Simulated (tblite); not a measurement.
Parent: `[CH3:1][c:2]1[cH:3][p:4][cH:5][p:6][cH:7]1`, C5H6P2.

The geometries are computed with GFN2-xTB (gas phase). One conformer each, not checked by frequencies here.

```tsv
coordinate of the parent	value
C1–C2	1.504 Å
C2–C3	1.388 Å
C3–P4	1.730 Å
P4–C5	1.728 Å
C5–P6	1.726 Å
P6–C7	1.733 Å
C2–C7	1.384 Å
C1–C2–C3	116.9°
C1–C2–C7	118.6°
C3–C2–C7	124.5°
C2–C3–P4	129.3°
C3–P4–C5	103.0°
P4–C5–P6	130.9°
C5–P6–C7	103.1°
C2–C7–P6	129.2°
```

Task: How does the shared frame change in `[CH3:1][c:2]1[cH:3][p:4][cH:5][p:6][c:7]1[CH3:8]`, C6H8P2? Atoms pair as C1 = C1, C2 = C2, C3 = C3, P4 = P4, C5 = C5, P6 = P6, C7 = C7 (parent first).

Result: 
| parent | relative | value in the relative | change |
| --- | --- | --- | --- |
| C1–C2 | C1–C2 | 1.504 Å | 0.000 |
| C2–C3 | C2–C3 | 1.387 Å | -0.001 |
| C3–P4 | C3–P4 | 1.730 Å | 0.000 |
| P4–C5 | P4–C5 | 1.726 Å | -0.002 |
| C5–P6 | C5–P6 | 1.724 Å | -0.002 |
| P6–C7 | P6–C7 | 1.748 Å | +0.015 |
| C2–C7 | C2–C7 | 1.394 Å | +0.010 |
| C1–C2–C3 | C1–C2–C3 | 117.0° | +0.1 |
| C1–C2–C7 | C1–C2–C7 | 117.9° | -0.7 |
| C3–C2–C7 | C3–C2–C7 | 125.0° | +0.5 |
| C2–C3–P4 | C2–C3–P4 | 130.3° | +1.0 |
| C3–P4–C5 | C3–P4–C5 | 102.5° | -0.5 |
| P4–C5–P6 | P4–C5–P6 | 130.9° | 0.0 |
| C5–P6–C7 | C5–P6–C7 | 104.4° | +1.3 |
| C2–C7–P6 | C2–C7–P6 | 126.9° | -2.3 |

Of the parent's bonds, P6–C7 changes most (+0.015 Å). Bonds of the relative outside the shared frame: C7–C8 1.504 Å.

Task: How does the shared frame change in `[CH3:1][c:2]1[cH:3][p:4][c:5]([F:6])[p:7][cH:8]1`, C5H5FP2? Atoms pair as C1 = C1, C2 = C2, C3 = C3, P4 = P4, C5 = C5, P6 = P7, C7 = C8 (parent first).

Result: 
| parent | relative | value in the relative | change |
| --- | --- | --- | --- |
| C1–C2 | C1–C2 | 1.504 Å | 0.000 |
| C2–C3 | C2–C3 | 1.384 Å | -0.004 |
| C3–P4 | C3–P4 | 1.732 Å | +0.002 |
| P4–C5 | P4–C5 | 1.736 Å | +0.008 |
| C5–P6 | C5–P7 | 1.738 Å | +0.012 |
| P6–C7 | P7–C8 | 1.730 Å | -0.003 |
| C2–C7 | C2–C8 | 1.387 Å | +0.003 |
| C1–C2–C3 | C1–C2–C3 | 118.4° | +1.5 |
| C1–C2–C7 | C1–C2–C8 | 117.0° | -1.6 |
| C3–C2–C7 | C3–C2–C8 | 124.6° | +0.1 |
| C2–C3–P4 | C2–C3–P4 | 129.9° | +0.6 |
| C3–P4–C5 | C3–P4–C5 | 101.0° | -2.0 |
| P4–C5–P6 | P4–C5–P7 | 133.5° | +2.6 |
| C5–P6–C7 | C5–P7–C8 | 100.9° | -2.2 |
| C2–C7–P6 | C2–C8–P7 | 130.1° | +0.9 |

Of the parent's bonds, C5–P6 changes most (+0.012 Å). Bonds of the relative outside the shared frame: C5–F6 1.364 Å.

One of the runs behind this, the GFN2-xTB geometry optimisation (13 atoms in its input), needed 0.17 s of wall time on one thread of Arm Neoverse V1, with a peak memory of 0.17 GiB. The host was shared with other jobs.
